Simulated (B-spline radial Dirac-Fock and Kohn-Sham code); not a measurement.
## Compton profile of Pu⁴⁵⁺

System: Pu⁴⁵⁺ in the configuration [Kr] 4d10 4f3.

Calculated with a radial atomic solver, using the impulse approximation on Dirac-Fock densities. pz is in atomic units of momentum; subshell profiles are per electron, for a selection of subshells; open shells are spread over both j values by their weights.

```tsv
pz	J total	J 2p1/2	J 2p3/2	J 4s1/2	J 4f7/2
0	1.957	0.0124	0.0148	0.102	0.0390
0.56	1.952	0.0124	0.0148	0.100	0.0390
0.78	1.948	0.0124	0.0148	0.0984	0.0390
1.1	1.940	0.0124	0.0148	0.0950	0.0390
1.6	1.921	0.0124	0.0148	0.0878	0.0390
2.2	1.887	0.0124	0.0148	0.0769	0.0390
3.1	1.816	0.0124	0.0148	0.0585	0.0390
4.4	1.668	0.0124	0.0148	0.0347	0.0388
6.1	1.413	0.0123	0.0148	0.0171	0.0376
8.6	1.022	0.0123	0.0147	0.0124	0.0320
12	0.6566	0.0121	0.0142	0.00994	0.0195
17	0.3937	0.0114	0.0130	0.00268	0.00653
24	0.2104	0.00971	0.0102	0.00130	0.00114
34	0.09495	0.00671	0.00607	0.000688	0.000105
48	0.03823	0.00339	0.00242	9.68e-05	6.04e-06
68	0.01459	0.00118	0.000611	3.99e-05	< 1e-6
```

J(0) = 1.957. The 4d5/2 subshell gives the largest part, 16 %.

Mean momentum ⟨p⟩ by subshell (a.u.): 1s1/2 116, 2s1/2 41.2, 2p1/2 53.4, 2p3/2 42.4, 3s1/2 20.5, 3p1/2 24.4, 3p3/2 21.1, 3d3/2 25.3, 3d5/2 24.4, 4s1/2 11.8, 4p1/2 13.3, 4p3/2 12.1, 4d3/2 13.6, 4d5/2 13.3, 4f5/2 14.9, 4f7/2 14.7.
